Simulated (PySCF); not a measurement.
## Spin-state energies of [Fe(NCSe)4]2-

The complex [Fe(NCSe)4]2- (charge -2) contains Fe(II), shell d6. The structure is a PBE0-D3(BJ)/def2-SVP, IEF-PCM water geometry optimised for multiplicity 5; coordination tetrahedral, point group Cs, metal–donor distances 2.00 Å.

```
13

Fe    0.0000    0.0000    0.0000
N     1.2216    1.1238    1.1238
C     1.9559    1.7748    1.7748
Se    3.0594    2.7523    2.7523
N     1.2302   -1.1180   -1.1180
C     1.9754   -1.7628   -1.7628
Se    3.0961   -2.7303   -2.7303
N    -1.2323   -1.1103    1.1248
C    -1.9845   -1.7421    1.7742
Se   -3.1162   -2.6898    2.7489
N    -1.2323    1.1248   -1.1103
C    -1.9845    1.7742   -1.7421
Se   -3.1162    2.7489   -2.6898
```

Method (PySCF 2.14, density fitting): CASSCF(6,5) with orbitals averaged over all microstates of the shell, strongly contracted NEVPT2 on the averaged canonical orbitals; basis x2c-TZVPall on the metal, x2c-SVPall elsewhere; spin-free X2C; IEF-PCM water; spin-orbit coupling by state interaction with the mean-field operator over all roots.

The unrestricted Kohn–Sham energies use the same basis, Hamiltonian, solvent and geometry. All energies are vertical, in cm⁻¹ above the lowest state with 2S+1 = 5; a negative value means that the lower spin is more stable. A dash marks a spin without a sound unrestricted solution.

```csv
method,2S+1 = 3,2S+1 = 1
TPSSh,10867,–
B3LYP,12017,–
```

Problem. What do CASSCF and NEVPT2 in the d shell give?

Solution. 
| method | 2S+1 = 3 | 2S+1 = 1 |
| --- | --- | --- |
| CASSCF | 18733 | 29260 |
| NEVPT2 | 16362 | 26619 |

Problem. How does exact exchange act on the 2S+1 = 3 state?

Solution. From TPSSh (10 % exact exchange) to B3LYP (20 %) it moves by +1150 cm⁻¹ against the high-spin state, so more exact exchange favours high spin, the usual trend.

The functionals differ in more than their exact exchange.

The active space of the d orbitals alone lacks metal–ligand bonding pairs, which usually tilts NEVPT2 towards high spin.

Time and hardware: 3 timed runs behind this (inputs of 13 atoms) took 1.7 to 4.1 min of wall time each, on one thread of Arm Neoverse V2. The hosts were shared with other jobs.
